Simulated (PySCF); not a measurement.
Match the calculated data to a structure.

All candidates are C5H7BCl2.

- Rotational structure: rotational constants A, B, C: 2.025, 0.851, 0.650 GHz [PBE0-D3(BJ)/def2-SVP]
- Polarisability: 105.6 au [wB97X-D/def2-SVPD]
- UV, strongest line: among the 6 lowest singlet transitions: S4 at 5.89 eV (210 nm, f = 0.349) [TDDFT wB97X-D/def2-SVPD]
- Dipole: 1.99 D [wB97X-D/def2-SVPD]
- UV, first state: lowest singlet excitation: 4.52 eV (274 nm, f = 0.094) [TDDFT wB97X-D/def2-SVPD]

Gas-phase values; electronic properties from PySCF, density fitting. Levels stand in brackets. Geometry: PBE0-D3(BJ)/def2-SVP, one conformer, isolated molecule.

Question: Which candidate is it?
A. `C=C1CC(B(Cl)Cl)C1`
B. `ClB(Cl)C=C1CCC1`
C. `C=C(/C=C/C)B(Cl)Cl`

Answer: C. It is `C=C(/C=C/C)B(Cl)Cl`. Numbering: `[CH2:1]=[C:2](/[CH:3]=[CH:4]/[CH3:5])[B:6]([Cl:7])[Cl:8]`. The optimised geometry has point group C1 and is an asymmetric top.

The others, at the same levels:
- `C=C1CC(B(Cl)Cl)C1` fails: its computed lowest singlet excitation is 5.86 eV (212 nm, f = 0.002) (against 4.52 eV), strongest line among the 6 lowest singlet transitions is S4 at 6.85 eV (181 nm, f = 0.386) (against S4 at 5.89 eV) and static isotropic polarisability is 97.8 au (against 105.6 au).
- `ClB(Cl)C=C1CCC1` fails: its computed lowest singlet excitation is 5.34 eV (232 nm, f = 0.471) (against 4.52 eV), static isotropic polarisability is 101.7 au (against 105.6 au) and rotational constant A is 2.756 GHz (against 2.025 GHz).

Each candidate is one conformer, not necessarily the lowest. Dipoles, sizes and rotational constants follow the conformer. The torsions of the flexible species, by atom-mapped SMILES:
- `[CH2:1]=[C:2](/[CH:3]=[CH:4]/[CH3:5])[B:6]([Cl:7])[Cl:8]`: C1–C2–C3–C4 165°, C1–C2–B6–Cl7 145°
- `[CH2:1]=[C:2]1[CH2:3][CH:4]([B:5]([Cl:6])[Cl:7])[CH2:8]1`: C3–C4–B5–Cl6 151°
- `[Cl:1][B:2]([Cl:3])[CH:4]=[C:5]1[CH2:6][CH2:7][CH2:8]1`: Cl1–B2–C4–C5 180°

Wall-clock times with 15 atoms in the input: TDDFT wB97X-D/def2-SVPD (3 runs), 48 s to 1.9 min each; PBE0-D3(BJ)/def2-SVP geometry optimisation (2 runs), 79 s to 2.8 min each. They ran on one thread of Arm Neoverse V1 (where recorded). This isn't a like-for-like benchmark. Some hosts were shared with other jobs, which can slow a run.
